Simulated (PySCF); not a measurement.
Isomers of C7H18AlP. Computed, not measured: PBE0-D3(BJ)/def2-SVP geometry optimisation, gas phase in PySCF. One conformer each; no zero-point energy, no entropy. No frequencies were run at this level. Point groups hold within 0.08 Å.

**Question.** Rank from lowest to highest electronic energy at this level (kJ/mol).
A. `[CH3:1][CH2:2][C@@H:3]1[CH2:4][CH2:5][P@@+:6]([CH3:7])([AlH3-:8])[CH2:9]1` with C1–C2–C3–C4 -177°, C2–C3–C4–C5 -175°, C3–C4–C5–P6 38°, C4–C5–P6–C7 92°, C5–P6–C9–C3 -12°
B. `[CH3:1][CH:2]([CH3:3])[P@+:4]1([AlH3-:5])[CH2:6][C@H:7]([CH3:8])[CH2:9]1` with C1–C2–P4–Al5 -63°, C2–P4–C6–C7 -125°, P4–C6–C7–C8 147°, C6–C7–C9–P4 -22°, C2–P4–C9–C7 125°

**Answer.** A (0.0), B (71.3).

As drawn, the higher has a four-membered ring, which the lower lacks.

```tsv
SMILES	E (Eh)	E rel (kJ/mol)	dipole (D)	point group	A, B, C (MHz)
CC[C@@H]1CC[P@@+](C)([AlH3-])C1	-860.43716	0.0	6.47	C1	1690, 639.7, 573.9
CC(C)[P@+]1([AlH3-])C[C@H](C)C1	-860.41002	71.3	6.08	near Cs	1342, 814.0, 643.2
```

**Question.** How do the relative energies change in single points at PBE0/pcSseg-1 (no added dispersion term) on the same geometries?

**Answer.** 
```tsv
SMILES	PBE0-D3(BJ)/def2-SVP (kJ/mol)	PBE0/pcSseg-1 (kJ/mol)	shift
CC[C@@H]1CC[P@@+](C)([AlH3-])C1	0.0	0.0	0.0
CC(C)[P@+]1([AlH3-])C[C@H](C)C1	71.3	71.8	+0.5
```

Each column counts from its own lowest isomer. The order is unchanged; the largest shift is 0.5 kJ/mol.

Wall times with 27 atoms in the input: PBE0/pcSseg-1 NMR shielding (2 runs), 67 to 85 s each; PBE0-D3(BJ)/def2-SVP geometry optimisation (2 runs), 5.6 to 8.9 min each. They ran on one thread of Arm Neoverse V1 or Intel Xeon Platinum 8488C. Each time covers all that its run computed. The hosts were shared with other jobs, which can slow a run.
